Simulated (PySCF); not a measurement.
# Löwdin shares of the frontier orbitals

C6H7F3.
SMILES with atom numbers: `[CH2:1]=[C:2]=[C:3]([CH3:4])[CH2:5][C:6]([F:7])([F:8])[F:9]` (hydrogens: H10, H11 on C1; H12, H13, H14 on C4; H15, H16 on C5)

Cartesian coordinates in Å at the GFN2-xTB level; atoms count from 1:
```xyz
16
C6H7F3 angstrom
C      2.321   -1.392    0.048
C      1.351   -0.548   -0.087
C      0.388    0.317   -0.216
C      0.531    1.753    0.205
C     -0.958   -0.092   -0.776
C     -1.890   -0.548    0.332
F     -2.145    0.413    1.234
F     -3.086   -0.931   -0.151
F     -1.406   -1.594    1.016
H      2.440   -1.977    0.946
H      3.051   -1.551   -0.731
H     -0.226    2.006    0.945
H      0.400    2.409   -0.655
H      1.514    1.926    0.633
H     -1.437    0.748   -1.284
H     -0.858   -0.929   -1.470
```

Method used: PySCF, TDDFT PBE0/def2-SVPD, vertical, gas phase, core orbitals frozen in the response.

Frontier orbitals with the atoms that hold most of them (Löwdin shares over 4%, at most four atoms; ? is withheld):

```json
{"orbital": "LUMO+2", "ε (eV)": "0.63", "atoms": "C1 14%, C4 13%, C2 12%, C3 9%"}
{"orbital": "LUMO+1", "ε (eV)": "0.16", "atoms": "C2 28%, C1 20%, C3 18%, C4 6%"}
{"orbital": "LUMO", "ε (eV)": "0.14", "atoms": "C2 29%, C1 26%, C3 14%, C5 6%"}
{"orbital": "HOMO", "ε (eV)": "?", "atoms": "?"}
{"orbital": "HOMO-1", "ε (eV)": "-7.98", "atoms": "?"}
{"orbital": "HOMO-2", "ε (eV)": "-10.65", "atoms": "C4 29%, H14 17%, C5 16%, C3 11%"}
{"orbital": "HOMO-3", "ε (eV)": "-11.17", "atoms": "C5 23%, F7 17%, C4 11%, H16 10%"}
```

Give the leading atoms of the HOMO-1.

C1 (bonded to C and 2 H) 41%; C2 (bonded to 2 C) 35%; C3 (bonded to 3 C) 6%; C4 (bonded to C and 3 H) 4%.

Give the leading atoms of the HOMO.

C3 (bonded to 3 C) 33%; C2 (bonded to 2 C) 31%; C1 (bonded to C and 2 H) 8%; C4 (bonded to C and 3 H) 7%.

What is the HOMO energy, and the HOMO–LUMO gap?

ε(HOMO) = -7.43 eV; the gap is 7.57 eV (0.2782 hartree).

The HOMO–LUMO gap is 7.57 eV. Where does the response calculation put the lowest singlet, and from which orbitals?

S1 is at 5.73 eV (f = 0.0002), 1.84 eV below the gap, made of HOMO→LUMO (59%), HOMO→LUMO+1 (36%). 

Next come S2 at 6.33 eV (f 0.0003), HOMO-1→LUMO+1 (55%), HOMO-1→LUMO (36%); S3 at 6.82 eV (f 0.041), HOMO→LUMO+2 (62%), HOMO→LUMO+1 (24%), HOMO→LUMO (11%); S4 at 7.18 eV (f 0.116), HOMO→LUMO+2 (31%), HOMO→LUMO+1 (28%), HOMO→LUMO (21%); S5 at 7.43 eV (f 0.063), HOMO-1→LUMO+2 (87%).

Löwdin shares depend on the basis, the more so with diffuse functions.

One conformer stands for the species.

The TDDFT PBE0/def2-SVPD run behind this (16 atoms in its input) needed 57 s on one thread of Intel Xeon Platinum 8488C, with a peak memory of 0.93 GiB. The host was shared with other jobs.
